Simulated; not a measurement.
Results of a calculation; reference values are marked as such.
Np+, configuration [Rn] 5f3 6d1 7s1 7p1 (not the ground configuration). Level of theory: non-relativistic Kohn-Sham, r2SCAN, spin-unpolarised, spherical densities, point nucleus; meta-GGA in the generalised Kohn-Sham scheme; relativity is left out, which matters for an element this heavy (a radial shooting solver on a logarithmic mesh with Libxc functionals).

Unscreened Slater integrals over Kohn-Sham orbitals (hartree).

\begin{tabular}{lr}
integral & value \\ \hline
F0(7p,7p) & 0.19144 \\
F2(7p,7p) & 0.10789 \\
F0(7p,7s) & 0.20406 \\
G1(7p,7s) & 0.13734 \\
F0(7p,6d) & 0.22868 \\
F2(7p,6d) & 0.081724 \\
G1(7p,6d) & 0.037872 \\
G3(7p,6d) & 0.030790 \\
F0(7p,5f) & 0.24454 \\
F2(7p,5f) & 0.038112 \\
G2(7p,5f) & 0.0090570 \\
G4(7p,5f) & 0.0082231 \\
F0(7s,7s) & 0.22123 \\
F0(7s,6d) & 0.25839 \\
G2(7s,6d) & 0.058456 \\
F0(7s,5f) & 0.28135 \\
G3(7s,5f) & 0.011791 \\
F0(6d,6d) & 0.36275 \\
F2(6d,6d) & 0.19240 \\
F4(6d,6d) & 0.12864 \\
F0(6d,5f) & 0.44794 \\
F2(6d,5f) & 0.14890 \\
F4(6d,5f) & 0.079080 \\
G1(6d,5f) & 0.074049 \\
G3(6d,5f) & 0.059534 \\
G5(6d,5f) & 0.046064 \\
F0(5f,5f) & 0.75985 \\
F2(5f,5f) & 0.38166 \\
F4(5f,5f) & 0.25020 \\
F6(5f,5f) & 0.18401 \\
\end{tabular}

Derived for the open shells (J is the average intra-shell exchange parameter used in DFT+U). 5f: F4/F2 = 0.656, F6/F2 = 0.482, J = (286 F2 + 195 F4 + 250 F6)/6435 = 0.03169 hartree. 6d: Racah B = F2/49 - 5 F4/441 = 0.002468 hartree, C = 35 F4/441 = 0.01021 hartree, C/B = 4.14, F4/F2 = 0.669, J = (F2 + F4)/14 = 0.02293 hartree. 7p: J = F2/5 = 0.02158 hartree.

Run time: the calculation behind this needed 0.19 s on one thread (processor not recorded).
